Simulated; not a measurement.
Values are calculated unless marked as measured or tabulated.
Species: neutral roentgenium. Configuration: [Rn] 5f14 6d10 7s1 (a chosen configuration; the ground configuration is not known). Level of theory: non-relativistic Kohn-Sham, r2SCAN, spin-polarised, spherical densities, point nucleus; open shells are filled with parallel spins first (spin-orbit coupling, left out, can overturn this in heavy ions); meta-GGA in the generalised Kohn-Sham scheme; relativity is left out, which matters for an element this heavy (a radial shooting solver on a logarithmic mesh with Libxc functionals).

X-ray form factor f0, the Fourier transform of the density (f0(0) = 111):

| sin(theta)/lambda (1/angstrom) | f0 (electrons) |
|---|---|
| 0.05 | 109.507 |
| 0.1 | 105.641 |
| 0.15 | 100.516 |
| 0.2 | 94.946 |
| 0.25 | 89.405 |
| 0.3 | 84.153 |
| 0.4 | 74.915 |
| 0.5 | 67.303 |
| 0.6 | 60.912 |
| 0.8 | 50.549 |
| 1 | 42.691 |
| 1.25 | 35.777 |
| 1.5 | 30.865 |
| 2 | 23.073 |

The calculation behind this took 0.59 s on one thread (processor not recorded).
